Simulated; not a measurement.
Reactions of `NBNC=O`.

Gas-phase electronic energies from the program, PBE0-D4/def2-TZVP geometries. CBS: MP2 limit from def2 TZ/QZ plus the TZ coupled-cluster correction, frozen cores. This one scheme is used for every species. DFT in def2-TZVPP. B3LYP here is the variant with VWN-RPA as its local correlation; programs differ in this. For Br, Ge outer-core shells are correlated without core-valence functions, which leaves a few kJ/mol of doubt a bond. Scalar relativity is left out up to krypton. Each species was taken in one conformer, which may not be the lowest.

```
                                           reaction  CCSD(T)/CBS(def2) (kJ/mol)
                    `NBNC=O` + NH₃ → `NBN` + `NC=O`                           ?
`NBNC=O` + `FCC[SiH2]Cl` → `NBC[SiH2]Cl` + `O=CNCF`                          64
                `NBNC=O` + `CBO` → `CBOC=O` + `NBN`                          27
                `NBNC=O` + `NCF` → `NBN` + `O=CNCF`                          -7
                   `NBNC=O` + HBr → `NBBr` + `NC=O`                           ?
                    `NBNC=O` + H₂O → `NBO` + `NC=O`                         -33
   `NBNC=O` + `[SH][GeH3]` → `NB[S][GeH3]` + `NC=O`                          11
```

Q: Fill in the missing values. (Estimate.)

A: The calculation gave: `NBNC=O` + NH₃ → `NBN` + `NC=O`: -8.5 kJ/mol; `NBNC=O` + HBr → `NBBr` + `NC=O`: -4.8 kJ/mol.

Largest T1 diagnostic: 0.016, for `NC=O`.

Wall-clock times of runs on species here (2 to 12 atoms): PBE0-D4/def2-TZVPP single point (16 runs), 0.2 to 5.5 s each; PBE0-D4/def2-TZVP vibrational analysis (14 runs), 0.8 s to 4.6 min each. They ran on 2 to 4 threads of various AMD EPYC, Arm Neoverse and Intel Xeon processors (where recorded). Some hosts were shared, and the program was a development build.
